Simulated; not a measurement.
C$_{5}$H$_{13}$O$_{3}$Si (SMILES CCO[Si](C)([O])OCC), doublet, geometry from GFN2-xTB. Base run: SVWN5/6-31G run with an electronic-structure code.

Here is a job for the program.
Input:
```yaml
crystal:
  periodic: [false, false, false]
  atoms:
    - {symbol: C, position_ang: [2.95893654, 0.38689636, 0.63473230]}
    - {symbol: C, position_ang: [1.69263355, 1.15549515, 0.98434256]}
    - {symbol: O, position_ang: [0.52673530, 0.40969354, 0.77593955]}
    - {symbol: Si, position_ang: [0.02485384, -0.27257405, -0.62496166]}
    - {symbol: C, position_ang: [0.58416436, -2.20764428, -0.32958892]}
    - {symbol: O, position_ang: [0.61384821, 0.03320750, -2.00139191]}
    - {symbol: O, position_ang: [-1.57080562, -0.53350328, -0.43573956]}
    - {symbol: C, position_ang: [-2.45533194, -0.11798617, 0.56287740]}
    - {symbol: C, position_ang: [-2.56361505, 1.39653957, 0.64998372]}
    - {symbol: H, position_ang: [3.83114492, 0.99586567, 0.85512287]}
    - {symbol: H, position_ang: [3.01227456, -0.53263596, 1.21271682]}
    - {symbol: H, position_ang: [2.94846709, 0.14346386, -0.42371502]}
    - {symbol: H, position_ang: [1.64586651, 2.06705104, 0.37760184]}
    - {symbol: H, position_ang: [1.69488402, 1.43071731, 2.04558358]}
    - {symbol: H, position_ang: [1.62611951, -2.25967722, -0.59298640]}
    - {symbol: H, position_ang: [0.39468657, -2.42592751, 0.70846750]}
    - {symbol: H, position_ang: [-0.03920568, -2.77063351, -1.00169045]}
    - {symbol: H, position_ang: [-3.42587355, -0.55939607, 0.30615436]}
    - {symbol: H, position_ang: [-2.13880731, -0.52060528, 1.53356867]}
    - {symbol: H, position_ang: [-2.84308328, 1.80121798, -0.31916021]}
    - {symbol: H, position_ang: [-3.31085018, 1.67566247, 1.38813488]}
    - {symbol: H, position_ang: [-1.60252520, 1.81594797, 0.93511761]}
basis:
  gaussian:
    orbitals: 6-31G
hamiltonian:
  xc: {name: SVWN5}
magnetization: {spin_polarized: true, initial_magnetization: 1}
```

Each row names what was changed in the base input (with any setting that the change needs).

```csv
change,ΔE vs base (kcal/mol),<S^2>
base,0.000,0.752
reference = restricted open-shell,0.298,0.750
charge = 1; multiplicity = 3,212.9,2.004
charge = 0; multiplicity = 6,341.1,8.755
charge = 0; multiplicity = 6; reference = restricted open-shell,342.2,8.750
charge = 2; multiplicity = 2,541.6,0.924
charge = 2; multiplicity = 2; reference = restricted open-shell,542.1,0.750
charge = 1; multiplicity = 1,209.0,0.000
charge = -1; multiplicity = 1,-62.10,0.000
charge = 0; multiplicity = 4,152.6,3.753
```

All states are at the same geometry, so the differences are vertical. Another spin state of an ion may lie lower. Anions depend strongly on diffuse functions, and one that lies above the neutral species isn't bound at this level. A row whose <S^2> is well above S(S+1) is a mixture of spin states.
